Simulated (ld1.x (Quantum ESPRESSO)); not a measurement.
Building the PAW potential for Eu (revPBE, scalar-relativistic).

ld1.x (Quantum ESPRESSO) 7.5 input, shortened:

```
&input
   title='Eu', zed=63., rel=1, dft='REVPBE', iswitch=3,
   config='[Xe] 4f7 5d0 6s2 6p0'
 /
 &inputp
   pseudotype=3, lpaw=.true., tm=.true., lloc=-1, rcloc=0.85,
   nlcc=.true., new_core_ps=.true., rcore=0.50,
   which_augfun='PSQ', rmatch_augfun_nc=.true.
 /
8
5S  1  0   2.00   0.00  2.35  2.75  0.0
6S  2  0   2.00   0.00  2.35  2.75  0.0
5P  2  1   6.00   0.00  3.00  3.55  0.0
6P  3  1   0.00   0.00  3.00  3.55  0.0
5D  3  2   0.00   0.00  3.95  4.35  0.0
5D  3  2   0.00   0.40  3.95  4.35  0.0
4F  4  3   7.00   0.00  0.80  1.00  0.0
4F  4  3   0.00   2.30  0.80  1.00  0.0
 &test
   configts(1)='4f7 5s2 5p6 5d0 6s2 6p0'
 /
```

All-electron outer shells of the reference configuration (revPBE, scalar-relativistic, ld1.x):

```json
{"shell": "4p", "level (eV)": "-258.35", "outermost node (bohr)": "0.30", "outermost maximum (bohr)": "0.55"}
{"shell": "4d", "level (eV)": "-134.83", "outermost node (bohr)": "0.27", "outermost maximum (bohr)": "0.57"}
{"shell": "5s", "level (eV)": "-44.66", "outermost node (bohr)": "0.67", "outermost maximum (bohr)": "1.23"}
{"shell": "5p", "level (eV)": "-23.77", "outermost node (bohr)": "0.72", "outermost maximum (bohr)": "1.41"}
{"shell": "6s", "level (eV)": "-3.58", "outermost node (bohr)": "1.67", "outermost maximum (bohr)": "3.65"}
{"shell": "4f", "level (eV)": "-2.69", "outermost node (bohr)": "–", "outermost maximum (bohr)": "0.60"}
{"shell": "5d", "level (eV)": "-1.51", "outermost node (bohr)": "0.82", "outermost maximum (bohr)": "2.13"}
{"shell": "6p", "level (eV)": "-1.19", "outermost node (bohr)": "2.02", "outermost maximum (bohr)": "4.93"}
```

(1) Is a potential produced?

Results:

(1) No. ld1.x (Quantum ESPRESSO) 7.5 stopped with "new_paw_hamiltonian: negative rho": the spherical valence density built from the smooth waves and the augmentation charge turned negative at some radius.

Run time: the run behind this lasted 0.29 s of wall time on one thread (processor not recorded).
